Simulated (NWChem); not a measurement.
|  | SMILES | formula | geometry optimised at |
|---|---|---|---|
| A | [Cl][Al]([Cl])[NH2] | AlNH2Cl2 | PBE0/def2-SVP |
| B | Cl[SiH]1O[SiH2]O1 | Si2H3O2Cl | PBE0/def2-SVP |
| C | [CH3][Ta]([CH3])([CH3])([CH3])[F] | C4H12FTa | PBE0/def2-SVP |
| D | CN[Si@H](O)F | CH6FNOSi | PBE0/def2-SVP |

Rank by dipole moment, lowest first, as NWChem gives it at CAM-B3LYP/def2-SVP; def2 core potentials past Kr. Flexible species stand in one conformer each, which need not be the lowest.

C (0.49 D), D (0.85 D), B (1.23 D), A (2.57 D)
